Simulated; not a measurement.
Basis-set extrapolation for `O=[N+]([O-])c1ccccc1O` (PBE0-D4/def2-TZVP geometry, frozen core, the Gaussian-basis code of the program). Multiplicity 1, RHF reference.

|  | def2-TZVPP | def2-QZVPP |
| --- | --- | --- |
| HF | -509.226415 | -509.248414 |
| MP2 correlation | -1.849804 | -1.980120 |
| CCSD(T) correlation | -1.947082 | not run |

Energies in hartree. Use E(X) = E(∞) + A·exp(−7.88·√X) for Hartree–Fock and E(X) = E(∞) + B·X^(−2.97) for correlation, with X = 3 and 4, and add CCSD(T) minus MP2 of the smaller set to the MP2 limit.

**Question.** What is the CCSD(T) energy at the basis-set limit?

**Answer.** HF limit: -509.248414 + (-0.021999) × 0.13774 = -509.25144. MP2 limit: -1.980120 + (-0.130316) × 0.74074 = -2.07665. Higher-order term: -1.947082 − (-1.849804) = -0.09728. Total: -511.42537 hartree, 661.3 kJ/mol below CCSD(T)/def2-TZVPP.

Wall time of a run on this molecule: PBE0-D4/def2-TZVP vibrational analysis, 8 min. It ran on one NVIDIA H100 GPU, with 2 threads of AMD EPYC 7R13. Shared host and GPU; development build.
